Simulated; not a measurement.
Total energies of Nb(vinyl)4 (C8H12Nb) from the program at PBE0-D4/def2-TZVP, gas phase (1 Eh = 27.2114 eV = 2625.5 kJ/mol). The reference geometry is relaxed at PBE0-D4/def2-SVP.

```xyz
21

Nb   -0.0348   -0.0385    0.0056
C    -1.1062    1.3445    1.1746
C    -1.6113    2.4810    0.6538
H    -1.2750    1.1514    2.2469
H    -1.4878    2.7466   -0.4042
H    -2.1834    3.2034    1.2513
C    -0.6588    0.0759   -1.9949
C    -1.8124    0.6031   -2.4527
H     0.0181   -0.3847   -2.7366
H    -2.5423    1.0782   -1.7857
H    -2.0843    0.5926   -3.5164
C    -0.3492   -1.9865    0.7338
C     0.4630   -2.5611    1.6436
H    -1.2187   -2.5668    0.3822
H     1.3487   -2.0502    2.0429
H     0.2943   -3.5746    2.0317
C     2.0073    0.4419    0.0901
C     3.0280   -0.4354    0.1738
H     2.2620    1.5149    0.0344
H     2.8646   -1.5188    0.2287
H     4.0785   -0.1169    0.1970
```

```json
{"state": "charge 0 doublet", "geometry": "reference", "energy (Eh)": "-368.61855"}
{"state": "charge 1 singlet", "geometry": "reference", "energy (Eh)": "-368.38589"}
{"state": "charge -1 triplet", "geometry": "reference", "energy (Eh)": "-368.66054"}
{"state": "charge 0 quartet", "geometry": "relaxed at PBE0-D4/def2-SVP", "energy (Eh)": "-368.54052"}
{"state": "free Nb atom (sextet)", "geometry": "–", "energy (Eh)": "-56.81952"}
{"state": "free C atom (triplet)", "geometry": "–", "energy (Eh)": "-37.80537"}
{"state": "free H atom (doublet)", "geometry": "–", "energy (Eh)": "-0.50104"}
```

In the def2 sets Nb takes a core potential; there is no spin–orbit coupling.

**Question.** Work out the vertical ionisation energy to the singlet.

**Answer.** E(charge 1 singlet) − E(charge 0 doublet) = -368.38589 − (-368.61855) = 0.23266 Eh = 6.33 eV. For comparison, −ε of the highest occupied level of the spin that leaves is 4.91 eV at this level, 1.42 eV less.

**Question.** Work out the vertical electron affinity, to the triplet.

**Answer.** E(charge 0 doublet) − E(charge -1 triplet) = -368.61855 − (-368.66054) = 0.04199 Eh = 1.14 eV. The basis lacks diffuse functions, which makes affinities too small.

**Question.** Give the fundamental gap IE − EA, the Mulliken electronegativity (IE + EA)/2 and the hardness (IE − EA)/2.

**Answer.** From the values in Eh: IE − EA = 0.23266 − 0.04199 = 0.19067 Eh = 5.19 eV; (IE + EA)/2 = 3.74 eV; (IE − EA)/2 = 2.59 eV.

**Question.** Which of the charge 0 states is lowest, and how far above it are the others?

**Answer.** The doublet. quartet: -368.54052 − (-368.61855) = 0.07803 Eh = 204.9 kJ/mol.

**Question.** What is the binding energy per atom against free atoms?

**Answer.** Atoms: 1 × (-56.81952) + 8 × (-37.80537) + 12 × (-0.50104) = -365.27496 Eh. Binding: -365.27496 − (-368.61855) = 3.34359 Eh = 90.98 eV, or 4.33 eV for each of 21 atoms (no zero-point energy, no counterpoise term).

At PBE0-D4/def2-TZVP the highest occupied level of the charge -1 triplet lies above zero (up to 0.25 eV). By energy differences its removal costs 1.14 eV (vertical, to the charge 0 doublet, at PBE0-D4/def2-TZVP); self-interaction error and the lack of diffuse functions both raise the level.

Time and hardware: 4 timed runs behind this (PBE0-D4/def2-TZVP single point; inputs of 21 atoms) took 11 to 43 s of wall time each, on 4 threads of Arm Neoverse V2. Launch command: `dft run in.yaml --threads 4 --pin off --events-out ev --progress --plain --max-ram 6963MiB`. The hosts were shared, and the program was a development build.
